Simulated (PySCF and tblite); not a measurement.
Values are calculated unless marked as measured or tabulated.
2 diastereomers of C₄H₅F₂N, numbered alike:

| isomer | SMILES | descriptors (one enantiomer) |
| --- | --- | --- |
| A | [CH3:1][C@@H:2]([F:3])[C@H:4]([F:5])[C:6]#[N:7] | 2R, 4R |
| B | [CH3:1][C@H:2]([F:3])[C@H:4]([F:5])[C:6]#[N:7] | 2S, 4R |

Each isomer is a Boltzmann average at 298.15 K over at most 6 conformers: GFN2-xTB geometries, energies PBE0/def2-SVP (IEF-PCM, cyclohexane) (D3(BJ) added where defined), GFN2-xTB thermal terms. Programs: PySCF with density fitting and tblite.

Q: Rank the isomers by free energy at 298.15 K.

A: 
| isomer | ΔG (kcal/mol) | ΔE, lowest conformer | conformers | largest weight % | rms dipole (D) |
| --- | --- | --- | --- | --- | --- |
| B | 0.0 | 0.0 | 3 | 52 | 3.29 |
| A | 0.6 | 0.4 | 2 | 72 | 3.01 |

ΔG is for one enantiomer.

Q: If they could interconvert freely, what would the mixture hold (chiral isomers as racemates)?

A: B 73 %, A 27 %. A racemate gains RT ln 2.

The calculation behind this (12 atoms in its input) needed 5.8 min of wall time on one thread of Arm Neoverse N1, with a peak memory of 0.88 GiB. The host was shared with other jobs, which can slow a run.
